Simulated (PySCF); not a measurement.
Isomers of C3H4O. All species are isolated molecules in the gas phase. One relaxed conformer stands for each flexible species; it need not be the lowest. Strings in code marks are SMILES.

These are PBE-D3(BJ)/def2-TZVP // B3LYP-D3(BJ)/def2-TZVP (PySCF) values and carry that method's errors. 

| species | LUMO (eV) | HOMO (eV) |
|---|---|---|
| `C1CC1=O` | -2.09 | -5.51 |
| `CC=C=O` | -1.96 | -5.38 |
| `C=C=CO` | -1.28 | -5.33 |
| `C=C1CO1` | -0.31 | -5.78 |
| `CC#CO` | -0.35 | -5.44 |
| `C#CCO` | ? | ? |
| `OC1CC=1` (H–O–C–C torsion 180°) | ? | ? |
| `C#COC` | – | -5.75 |
| `CC1=CO1` | -0.84 | -4.26 |

Problem. Complete the blanks.

Solution. 
- `C#CCO`, LUMO (eV): -0.69
- `C#CCO`, HOMO (eV): -6.49
- `OC1CC=1` (H–O–C–C torsion 180°), LUMO (eV): -0.07
- `OC1CC=1` (H–O–C–C torsion 180°), HOMO (eV): -5.37
